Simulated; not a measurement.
A structure relaxed at PBE0-D4/def2-TZVP, charge 0, multiplicity 1:

```tsv
atom	x (Å)	y (Å)	z (Å)
Ge1	-2.156	0.684	1.371
Al2	-0.122	0.229	0.044
C3	1.120	-1.204	-0.445
Si4	1.722	0.356	-1.383
H5	-3.305	1.115	0.440
H6	-2.633	-0.541	2.172
H7	-1.914	1.835	2.365
H8	1.775	-1.444	0.402
H9	0.908	-2.117	-1.000
H10	3.112	0.815	-1.116
H11	1.492	0.272	-2.851
```

Task: Give its formula and SMILES.

Result: CH7AlGeSi, `[GeH3][Al]1[CH2][SiH2]1`.

Task: Summarise the bond lengths by kind.

Result: 1 × Al–Ge 2.471 Å; 3 × Ge–H 1.539 to 1.540 Å; 1 × Al–C 1.959 Å; 1 × Al–Si 2.335 Å; 1 × C–Si 1.917 Å; 2 × C–H 1.089 to 1.097 Å; 2 × H–Si 1.488 to 1.489 Å.

All numbers were calculated with an electronic-structure code.

Wall-clock time of a run on this molecule (11 atoms): PBE0-D4/def2-TZVP relaxation, 66 s. It ran on 4 threads of Arm Neoverse V1. The host was shared, so the time is rough. The program was a development build.
